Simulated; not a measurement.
A set of 12 reactions (ligand exchange), with CCSD(T)/CBS values in kJ/mol:

```
                                                                         reaction      ΔE
                       `[OH][Al]([SiH3])[Cl]` + H–F → `[OH][Al]([F])[SiH3]` + HCl   -19.0
                                `BC/C=C(/C)F` + `CSC=N` → `BN=CSC` + `C/C=C(/C)F`  -110.0
`[SiH3]C[AsH][SiH3]` + `[OH][SnH2][Cl]` → `[SiH3][O][SnH2][Cl]` + `[SiH3]C[AsH2]`   -76.9
                                 `FC[NH][SnH3]` + `O=CO` → `O=C[O][SnH3]` + `NCF`   -55.0
                        `C[SiH2][SiH2][AlH2]` + NH₃ → `N[SiH2][AlH2]` + `C[SiH3]`   -20.9
               `C=C[SiH](O)Cl` + `C[SiH](O)O` → `C=C[Si@@H](O)O[Si@@H](C)O` + HCl   -22.9
                                       `COB(N)[SiH3]` + HI → `COB([SiH3])I` + NH₃    32.9
                                            `CO[Si]Br` + CH₃OH → `CO[Si]OC` + HBr    11.5
                           `C[Si](N)(O)[SiH3]` + HCl → `C[Si](O)([SiH3])Cl` + NH₃   -51.8
            `[OH][Al]([SiH3])[Cl]` + `O[SiH3]` → `[OH][Al]([Cl])[O][SiH3]` + SiH₄  -145.1
                            `C[Si](N)(O)[SiH3]` + NH₃ → `C[Si](N)(N)[SiH3]` + H₂O    45.2
                                     `C[SiH](F)Cl` + CH₃SH → `CS[SiH](F)Cl` + CH₄   -59.2
```

Computed with an electronic-structure code on PBE0-D4/def2-TZVP structures; ΔE is electronic, products minus reactants. CBS: MP2 limit from def2 TZ/QZ plus the TZ coupled-cluster correction, frozen cores. This one scheme is used for every species. Double bonds are as drawn, so ΔE can hold a change between cis and trans. Functionals use def2-TZVPP. B3LYP here is the variant with VWN-RPA as its local correlation; programs differ in this. def2 core potentials past Kr. For As, Br, I, Sn outer-core shells are correlated without core-valence functions, which leaves a few kJ/mol of doubt a bond. Scalar relativity is left out up to krypton. One conformer a species, not always the lowest.

(1) Give the mean, mean absolute and largest difference (level minus CCSD(T)/CBS, kJ/mol) for: PBE-D4, PBE0-D4, B3LYP-D4, ωB97X-V, B2PLYP, PBE, r2SCAN, B3LYP, HF/def2-TZVPP, SCS-MP2/def2-TZVPP, CCSD/def2-TZVPP, CCSD(T)/def2-TZVPP, HF/def2-QZVPP, SCS-MP2/def2-QZVPP. (Best estimate.)

The largest T1 diagnostic in the set is 0.017, for `O=C[O][SnH3]` (customary mark 0.02).

CCSD(T)/CBS is a level of theory with its own doubt, and the functionals carry their triple-zeta basis error, so these figures describe this set and don't rank the functionals.

Answers

(1) Computed: 
```
             level  mean  mean absolute  largest
            PBE-D4   6.5            8.6     27.3
           PBE0-D4   5.5            6.6     18.4
          B3LYP-D4  -1.5            4.1    -17.5
           ωB97X-V   1.0            3.0     12.5
            B2PLYP  -1.2            4.7    -10.8
               PBE   7.4            9.2     28.8
            r2SCAN   1.7            4.0      8.5
             B3LYP  -0.2            6.2    -20.0
     HF/def2-TZVPP  -5.2           11.7    -26.1
SCS-MP2/def2-TZVPP  -2.4            4.6    -12.8
   CCSD/def2-TZVPP  -0.3            5.1     10.5
CCSD(T)/def2-TZVPP   0.3            3.0      6.6
     HF/def2-QZVPP  -6.3           12.7    -27.8
SCS-MP2/def2-QZVPP  -2.9            3.6    -12.6
```

Wall-clock times of runs on species here (2 to 18 atoms): PBE-D4/def2-TZVPP single point (41 runs), 0.2 to 4.9 s each on 2 to 4 threads, plus one NVIDIA H100 GPU for 3 of the runs; B3LYP-D4/def2-TZVPP single point (41 runs), 0.25 to 9 s each on 2 to 4 threads, plus one NVIDIA H100 GPU for 3 of the runs; wB97X-V/def2-TZVPP single point (41 runs), 0.4 to 14 s each on 2 to 4 threads, plus one NVIDIA H100 GPU for 3 of the runs; MP2/def2-QZVPP single point (29 runs), 4.3 to 45 s each on 2 to 4 threads, plus one NVIDIA H100 GPU for 3 of the runs; PBE0-D4/def2-TZVP relaxation (41 runs), 0.65 to 89 s each on 2 to 4 threads, plus one NVIDIA H100 GPU for 3 of the runs; PBE0-D4/def2-TZVP vibrational analysis (31 runs), 0.8 s to 3.6 min each on 2 to 4 threads. They ran on various AMD EPYC, Arm Neoverse and Intel Xeon processors (where recorded). Some hosts and some GPUs were shared with other jobs. The program was a development build.
